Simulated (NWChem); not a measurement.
System: CH5AlAsF; SMILES [CH3][Al]([F])[AsH2]

NWChem input:

```
start job
memory heap 200 mb stack 900 mb global 1100 mb
geometry units angstroms noautoz
  Al    -0.049509     1.077477     0.034765
  As     0.026580    -1.346352    -0.054172
  H     -0.982000    -1.433967     1.086255
  H      1.222322    -1.360639     0.895098
  F     -1.584200     1.744777     0.071799
  C      1.458310     2.303358    -0.018877
  H      1.315813     3.061318    -0.806999
  H      2.419947     1.797327    -0.195326
  H      1.536179     2.849157     0.937013
end
basis spherical
  * library pcseg-1
end
dft
  xc pbe0
  iterations 150
  mulliken
end
task dft energy
```

Parts of the log:

```
             Northwest Computational Chemistry Package (NWChem) 7.3.0
             --------------------------------------------------------

 C1  symmetry detected

                             Geometry "geometry" -> ""
                             -------------------------

 Output coordinates in angstroms (scale by  1.889725989 to convert to a.u.)

  No.       Tag          Charge          X              Y              Z
 ---- ---------------- ---------- -------------- -------------- --------------
    1 Al                  13.0000    -0.03498954     1.01760180    -0.00107347
    2 As                  33.0000    -0.00059075    -1.40838457    -0.04638569
    3 H                    1.0000    -1.04664282    -1.45801707     1.06212476
    4 H                    1.0000     1.16364785    -1.42729965     0.94119078
    5 F                    9.0000    -1.55757223     1.71265896    -0.02504764
    6 C                    6.0000     1.49602071     2.21532141    -0.02667013
    7 H                    1.0000     1.39279341     2.96175713    -0.83173093
    8 H                    1.0000     2.45336888     1.68923730    -0.16329849
    9 H                    1.0000     1.55321713     2.77633057     0.92184614

 Effective nuclear repulsion energy (a.u.)     299.0572883951

                                 NWChem DFT Module
                                 -----------------

 Summary of "ao basis" -> "ao basis" (spherical)
 ------------------------------------------------------------------------------
       Tag                 Description            Shells   Functions and Types
 ---------------- ------------------------------  ------  ---------------------
 Al                         pcseg-1                  8       18   4s3p1d
 As                         pcseg-1                 11       27   5s4p2d
 H                          pcseg-1                  3        5   2s1p
 F                          pcseg-1                  6       14   3s2p1d
 C                          pcseg-1                  6       14   3s2p1d

            General Information
            -------------------
          SCF calculation type: DFT
          Wavefunction type:  closed shell.
          No. of atoms     :     9
          No. of electrons :    66
           Alpha electrons :    33
            Beta electrons :    33
          Charge           :     0
          Spin multiplicity:     1
          Use of symmetry is: off; symmetry adaption is: off
          Maximum number of iterations: 150
          AO basis - number of functions:    98
                     number of shells:    46
          Convergence on energy requested:  1.00D-06
          Convergence on density requested:  1.00D-05
          Convergence on gradient requested:  5.00D-04

              XC Information
              --------------
                         PBE0 Method XC Functional
                     Hartree-Fock (Exact) Exchange  0.250
          PerdewBurkeErnzerhof Exchange Functional  0.750
            Perdew 1991 LDA Correlation Functional  1.000 local
           PerdewBurkeErnz. Correlation Functional  1.000 non-local

             Grid Information
             ----------------
          Grid used for XC integration:  medium
          Radial quadrature: Mura-Knowles
          Angular quadrature: Lebedev.
          Tag              B.-S. Rad. Rad. Pts. Rad. Cut. Ang. Pts.
          ---              ---------- --------- --------- ---------
          Al                  1.25       88          10.0       590
          As                  1.15      112          12.0       590
          H                   0.35       45          13.0       434
          F                   0.50       49          11.0       434
          C                   0.70       49          12.0       434
          Grid pruning is: on
          Number of quadrature shells:   523
          Spatial weights used:  Erf1

      Superposition of Atomic Density Guess
      -------------------------------------

 Sum of atomic energies:       -2615.19102548

      Non-variational initial energy
      ------------------------------

 Total energy =   -2616.313310
 1-e energy   =   -4237.898589
 2-e energy   =    1322.527990
 HOMO         =      -0.284106
 LUMO         =      -0.001305

     ---------------------------------------------
      Total Density - Mulliken Population Analysis
     ---------------------------------------------

    Atom       Charge   Shell Charges
 -----------   ------   -------------------------------------------------------
    1 Al  13    11.70   2.00  2.00  0.72  0.19  5.99  0.65  0.05  0.11
    2 As  33    33.46   2.00  2.00  2.00  1.08  0.72  6.00  5.98  1.44  2.15 10.02  0.06
    3 H    1     0.88   0.64  0.23  0.01
    4 H    1     0.88   0.64  0.23  0.01
    5 F    9     9.75   2.00  0.97  0.98  3.67  2.12  0.00
    6 C    6     6.92   2.00  0.80  0.52  2.20  1.39  0.01
    7 H    1     0.81   0.67  0.11  0.02
    8 H    1     0.80   0.67  0.11  0.02
    9 H    1     0.80   0.67  0.11  0.02

   convergence    iter        energy       DeltaE   RMS-Dens  Diis-err
 ---------------- ----- ----------------- --------- --------- ---------
 d= 0,ls=0.0,diis     1  -2618.4534949082 -2.92D+03  1.29D-02  6.79D-01
 d= 0,ls=0.0,diis     2  -2618.3945913467  5.89D-02  7.00D-03  1.55D+00
 d= 0,ls=0.0,diis     3  -2618.5277871975 -1.33D-01  1.04D-03  1.76D-02
 d= 0,ls=0.0,diis     4  -2618.5289712268 -1.18D-03  4.36D-04  3.13D-03
 d= 0,ls=0.0,diis     5  -2618.5294072650 -4.36D-04  9.09D-05  1.18D-04
  Resetting Diis
 d= 0,ls=0.0,diis     6  -2618.5294226474 -1.54D-05  3.02D-05  5.62D-06
 d= 0,ls=0.0,diis     7  -2618.5294237331 -1.09D-06  1.57D-05  3.63D-07
 d= 0,ls=0.0,diis     8  -2618.5294237274  5.69D-09  8.00D-06  4.24D-07

         Total DFT energy =    -2618.529423727378
      One electron energy =    -4242.471475116627
           Coulomb energy =     1443.865230055071
    Exchange-Corr. energy =     -118.980467060903
 Nuclear repulsion energy =      299.057288395081

 Numeric. integr. density =       65.999978083142

                       DFT Final Molecular Orbital Analysis
                       ------------------------------------

 Vector   31  Occ=2.000000D+00  E=-3.614242D-01
              MO Center=  5.6D-01,  8.3D-01,  3.2D-02, r^2= 4.2D+00
   Bfn.  Coefficient  Atom+Function         Bfn.  Coefficient  Atom+Function
  ----- ------------  ---------------      ----- ------------  ---------------
     3      0.329903  1 Al s                 73     -0.264718  6 C  px
    59     -0.226792  5 F  px                 2     -0.215493  1 Al s
     8      0.213656  1 Al px                51     -0.176385  4 H  s
    74     -0.173827  6 C  py                76     -0.161711  6 C  px
    34      0.157097  2 As py                31      0.149825  2 As py

 Vector   32  Occ=2.000000D+00  E=-3.209670D-01
              MO Center=  2.3D-01, -4.3D-01, -2.0D-02, r^2= 4.4D+00
   Bfn.  Coefficient  Atom+Function         Bfn.  Coefficient  Atom+Function
  ----- ------------  ---------------      ----- ------------  ---------------
    35      0.342354  2 As pz                32      0.305384  2 As pz
    22     -0.267636  2 As s                 23     -0.254090  2 As s
    21      0.222783  2 As s                 46      0.203898  3 H  s
    29     -0.201414  2 As pz                73     -0.178898  6 C  px
    51      0.177815  4 H  s                 74     -0.156086  6 C  py

 Vector   33  Occ=2.000000D+00  E=-2.693087D-01
              MO Center=  1.5D-01, -7.0D-01, -4.3D-02, r^2= 4.1D+00
   Bfn.  Coefficient  Atom+Function         Bfn.  Coefficient  Atom+Function
  ----- ------------  ---------------      ----- ------------  ---------------
    34      0.409937  2 As py                31      0.342030  2 As py
     9     -0.267629  1 Al py                22     -0.221020  2 As s
    28     -0.221714  2 As py                35      0.186595  2 As pz
    21      0.169473  2 As s                 23     -0.158287  2 As s
    74      0.153454  6 C  py                73      0.152655  6 C  px

 Vector   34  Occ=0.000000D+00  E=-3.320273D-02
              MO Center= -2.4D-02,  7.7D-01,  1.2D-01, r^2= 4.6D+00
   Bfn.  Coefficient  Atom+Function         Bfn.  Coefficient  Atom+Function
  ----- ------------  ---------------      ----- ------------  ---------------
    10      0.606655  1 Al pz                13      0.566306  1 Al pz
    23      0.288177  2 As s                 47     -0.287206  3 H  s
    85      0.219108  7 H  s                 95     -0.215484  9 H  s
     7     -0.193765  1 Al pz                52     -0.174379  4 H  s
    64     -0.173798  5 F  pz                61     -0.169632  5 F  pz

 Vector   35  Occ=0.000000D+00  E=-8.644280D-03
              MO Center=  2.2D-01,  5.7D-01,  3.5D-02, r^2= 6.4D+00
   Bfn.  Coefficient  Atom+Function         Bfn.  Coefficient  Atom+Function
  ----- ------------  ---------------      ----- ------------  ---------------
     4      1.373597  1 Al s                 23     -0.802678  2 As s
    72     -0.728615  6 C  s                 34     -0.550505  2 As py
    47      0.338544  3 H  s                 52      0.257260  4 H  s
    35     -0.253998  2 As pz                22     -0.232949  2 As s
    58     -0.218740  5 F  s                 21      0.204815  2 As s

 Vector   36  Occ=0.000000D+00  E= 1.073290D-02
              MO Center= -5.2D-02, -8.0D-01,  3.9D-02, r^2= 4.8D+00
   Bfn.  Coefficient  Atom+Function         Bfn.  Coefficient  Atom+Function
  ----- ------------  ---------------      ----- ------------  ---------------
    33      0.854417  2 As px                52     -0.846338  4 H  s
    47      0.719676  3 H  s                 11      0.510749  1 Al px
    51     -0.244232  4 H  s                 46      0.218214  3 H  s
    30      0.210296  2 As px                 8      0.191404  1 Al px
    58      0.177014  5 F  s                 72     -0.176284  6 C  s

[...]
```

Level: PBE0/pcseg-1. All runs use the structure optimised with PBE0/def2-SVP.
